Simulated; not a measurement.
Q: Neutral radium, configuration [Rn] 7s2 (the NIST ground configuration). All-electron calculation, scalar-relativistic Kohn-Sham, BLYP, spin-polarised, spherical densities, point nucleus. Program: a radial shooting solver on a logarithmic mesh with Libxc functionals. Some entries of the table are withheld. Estimate them.

orbital  occ.  eigenvalue (eV)  <r> (bohr)
1s          2        -104253.0     0.01455
2s          2        -19159.04     0.06116
2p          6        -16135.11         (1)
3s          2        -4752.011      0.1578
3p          6        -3902.996      0.1611
3d         10        -3117.770      0.1463
4s          2        -1165.354      0.3438
4p          6        -887.7170      0.3687
4d         10        -591.8951      0.3843
4f         14        -272.1372      0.3877
5s          2        -242.1683         (2)
5p          6        -159.2680      0.8255
5d         10         -68.8640      0.9961
6s          2         -34.7397         (3)
6p          6         -16.3263       2.100
7s          2          -3.1361       4.732

A: 
(1) 2p <r> (bohr): 0.05639
(2) 5s <r> (bohr): 0.7312
(3) 6s <r> (bohr): 1.673

Timing: the calculation behind this took 0.61 s on one thread (processor not recorded).
